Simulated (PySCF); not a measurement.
**NMR problem set**

- NMR shieldings at PBE0/pcSseg-1/GIAO
- structure optimised with GFN2-xTB
- program: PySCF 2.14.0 with density-fitted response routines
- no solvent model, single conformer, one averaged value for each set of equivalent atoms, relativity neglected

Referencing at the same level of theory: $^{1}$H (31.72 ppm) and $^{13}$C (186.93 ppm) against TMS. Splittings of carbon signals by F and P are missing where no couplings were computed. Where no couplings were computed, multiplicities follow the n + 1 count of equivalent neighbours, and m marks all less simple cases (inequivalent or close neighbours, rings, F or P nearby). Shifts are as computed. Against solution values, carbons near 30 ppm lie about +3 ppm off and those near 130 ppm about +5 ppm. Of 1211 compounds with measured shifts, 218 miss one by over three times the rms of a fit or turn the order of signals round; such compounds aren't used in these exercises. OH and NH positions are gas-phase values without hydrogen bonding to other molecules.

(1) C4H9NOSi2. $^{1}$H NMR (400 MHz, computed): δ 6.50 (m, 1H), 6.42 (m, 1H), 6.42 (m, 1H), 5.52 (m, 1H), 5.51 (m, 1H), 2.05 (s, 1H), 0.35 (br s, 1H), 0.31 (br s, 2H). $^{13}$C{$^{1}$H} NMR (computed): δ 145.4 (CH), 141.4 (CH2), 100.9 (CH), 94.9 (C). Give a structure.

(2) C3H10OSi4. $^{1}$H NMR (400 MHz, computed): δ 6.38 (m, 1H), 5.18 (m, 1H), 4.26 (m, 1H), 4.24 (m, 1H), 4.20 (m, 1H), 3.92 (m, 1H), 3.63 (s, 3H), 2.25 (d, 1H). $^{13}$C{$^{1}$H} NMR (computed): δ 110.5, 84.2, 55.2. What is it?

(3) C6H5O4P. $^{1}$H NMR (400 MHz, computed): δ 11.36 (m, 1H), 8.94 (m, 1H), 4.20 (s, 3H). $^{13}$C{$^{1}$H} NMR (computed): δ 194.3 (CH), 193.9 (CH), 165.0 (C), 162.8 (C), 157.0 (C), 54.3 (CH3). Identify the compound.

(4) C10H9N. $^{1}$H NMR (400 MHz, computed): δ 7.31 (d, 1H), 6.93 (m, 1H), 6.77 (m, 1H), 6.60 (d, 1H), 5.61 (br s, 1H), 5.19 (br s, 1H), 2.22 (s, 3H). $^{13}$C{$^{1}$H} NMR (computed): δ 155.5, 152.2, 150.3, 146.5, 140.2, 132.9, 126.1, 120.6, 112.1, 25.5. Give a structure.

Answers

(1) SMILES C#C[Si@](N)(C=C)[SiH2]O. The formula gives 3 degrees of unsaturation (no ring in the answer). 4 carbon signals for 4 carbons: no two carbons are equivalent. Carbon types of the structure: 1 × C, 2 × CH, 1 × CH2, leaving 5 H on heteroatoms. δC 145.4: alkene CH; an sp2 carbon of a C=C bond. δC 141.4: terminal =CH2 carbon; as expected for a trigonal carbon in a double bond. δC 100.9: terminal alkyne carbon; the triple bond shields along its axis, which puts it between sp3 and sp2 carbons. δC 94.9: alkyne carbon; sp carbons lie upfield of alkene carbons because the cylindrical π system leaves one tensor component strongly shielded.

The data come from this structure; uniqueness wasn't tested.

(2) `InChI=1S/C3H10OSi4/c1-3-7-5-6-8(7)4-2/h1,7-8H,5-6H2,2H3/t7-,8-/m1/s1`. The formula gives 3 degrees of unsaturation (1 ring in the answer). 3 carbon signals for 3 carbons: no two carbons are equivalent. Carbon types of the structure: 1 × C, 1 × CH, 1 × CH3, leaving 6 H on heteroatoms. δC 110.5: terminal alkyne carbon. δC 84.2: alkyne carbon; sp carbons lie upfield of alkene carbons because the cylindrical π system leaves one tensor component strongly shielded. δC 55.2: methyl carbon bonded to O; deshielded by the electronegative neighbour. δH 2.25: hydrogen on a terminal alkyne carbon; it lies on the axis of the triple bond, in its shielding cone.

This is the structure that produced the data.

(3) `O=CC1=C(C(OC)=O)OC=P1`. 6 carbon signals for 6 carbons: no two carbons are equivalent. Carbon types of the structure: 3 × C, 2 × CH, 1 × CH3, which accounts for all hydrogens. δC 193.9: aldehyde carbonyl carbon; low-lying n→π* states of the double bond to the heteroatom give a large paramagnetic term (-253 ppm). δC 165.0: ester carbonyl carbon; it is a carbonyl in resonance with an O or N lone pair, the region of acids, esters and amides. δH 11.36: hydrogen on an aldehyde carbonyl carbon; deshielded by the polar, anisotropic C=O bond. δH 8.94: hydrogen on an aromatic CH next to the ring oxygen; ring-current deshielding.

This is the structure that produced the data.

(4) `C(=C)(C)C1=CC=C(C#N)C1=C`. Rings plus π bonds: 7 (1 ring in the answer). 10 carbon signals for 10 carbons: no two carbons are equivalent. Carbon types of the structure: 5 × C, 2 × CH, 2 × CH2, 1 × CH3, which accounts for all hydrogens. δC 155.5, 150.3, 146.5, 112.1: fully substituted alkene carbon; the olefinic region. δC 152.2, 132.9: alkene CH; as expected for a trigonal carbon in a double bond. δC 140.2, 126.1: terminal =CH2 carbon; the olefinic region. δC 120.6: nitrile carbon; typical of a nitrile.

The data come from this structure; uniqueness wasn't tested.

Run times: 4 timed runs behind this (PBE0/pcSseg-1 NMR shielding; inputs of 16 to 20 atoms) needed 54 s to 2.8 min of wall time each, on one thread of Intel Xeon at 2.5 GHz or Intel Xeon at 2.7 GHz (where recorded). Some hosts were shared with other jobs.
